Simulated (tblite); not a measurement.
Species: C5H15OPSi.
Cartesian coordinates in Å at the GFN2-xTB level; atoms count from 1:
```
atom  x, y, z in Å
C1    -2.1526   -1.2963    0.5800
C2    -1.5002   -0.1813   -0.2323
C3    -2.4818    0.9712   -0.4269
P4     0.0459    0.4209    0.6595
C5     0.7786    1.4334   -0.7379
O6     2.1081    1.7728   -0.4204
C7     1.1388   -1.0479    0.4354
Si8    3.0191   -0.6827    0.4431
H9    -2.4331   -0.9290    1.5658
H10   -3.0507   -1.6546    0.0788
H11   -1.4748   -2.1378    0.7079
H12   -1.2010   -0.5756   -1.2133
H13   -2.0679    1.7391   -1.0771
H14   -3.4044    0.6066   -0.8768
H15   -2.7259    1.4245    0.5325
H16    0.1812    2.3375   -0.9175
H17    0.8211    0.8460   -1.6600
H18    2.1057    2.3156    0.3761
H19    0.8653   -1.5589   -0.4910
H20    0.9208   -1.7272    1.2622
H21    3.3625    0.2712    1.4956
H22    3.6180   -1.9792    0.8074
H23    3.5227   -0.3415   -0.8810
```

Method: GFN2-xTB as coded in tblite; computed harmonic values from a numerical Hessian at the method's own geometry, unscaled. The method is semi-empirical: single wavenumbers can be off by several per cent or more. Modes of hydrogen on silicon can be 10 to 20 % off. One conformer, not necessarily the lowest.

Harmonic wavenumbers (cm⁻¹): 44.9, 67.0, 107.5, 125.0, 143.4, 192.9, 206.9, 210.6, 266.6, 281.2, 295.6, 298.3, 364.2, 414.7, 428.4, 515.4, 552.4, 656.8, 677.4, 707.8, 720.4, 754.7, 795.4, 826.6, 844.7, 855.6, 929.0, 936.3, 981.0, 1035.6, 1052.2, 1068.0, 1105.0, 1128.3, 1143.6, 1166.8, 1240.4, 1249.6, 1289.4, 1303.5, 1405.2, 1417.2, 1431.3, 1441.0, 1491.6, 1495.9, 1501.1, 1506.5, 2177.2, 2268.3, 2313.4, 2868.7, 2877.3, 2931.4, 2938.4, 2957.5, 3006.9, 3011.0, 3018.5, 3023.7, 3029.9, 3031.1, 3533.0.

A = 2288, B = 856.2, C = 669.9 MHz; mass 150.063 u (most abundant isotopes); point group C1, symmetry number 1.

Task: Zero-point energy?

Result: ½Σν̃ = 40830 cm⁻¹ = 488.43 kJ/mol.

Task: Give the ideal-gas entropy at 298.15 K and 1 bar in the rigid-rotor, harmonic-oscillator model (classical rotation).

Result: Translation 171.35, rotation 125.03, vibration 159.04: S = 455.4 J/(mol K).

Task: And Cp and H(298.15 K) − H(0)?

Result: Cp = 200.45 J/(mol K), of which vibrations give 167.20 (their classical limit is 63 R = 523.8); H(298.15 K) − H(0) = 35.40 kJ/mol without the zero-point energy, 25.49 from vibrations.

Task: Blend soft modes into free rotors: weight 1/[1 + (100 cm⁻¹/ν̃)⁴] for the oscillator and the rest for a rotor with moment μB/(μ + B), μ = h/(8π²ν), B = 10⁻⁴⁴ kg m². What vibrational entropy results?

Result: 148.57 J/(mol K) in place of 159.04, which changes −T·S at 298.15 K by +3.12 kJ/mol.

Task: How do the functions run with temperature in this model?

Result: 
| T (K) | S (J/(mol K)) | Cp (J/(mol K)) | H − H(0) (kJ/mol) | G − H(0) (kJ/mol) | ln q(vib) |
| --- | --- | --- | --- | --- | --- |
| 150 | 347.3 | 122.7 | 11.44 | -40.66 | 3.71 |
| 250 | 422.4 | 175.4 | 26.35 | -79.24 | 7.18 |
| 400 | 521.4 | 249.9 | 58.39 | -150.17 | 12.33 |
| 600 | 637.9 | 325.4 | 116.38 | -266.38 | 18.95 |
| 900 | 785.0 | 399.4 | 225.97 | -480.56 | 28.15 |

q(vib) and H(0) count from the zero-point level.

Hindered rotation and anharmonicity are outside this model. Other conformers, if any are populated, would add a mixing term that is left out. The structure is chiral; the term R ln 2 for an equal mix with its mirror image is left out.
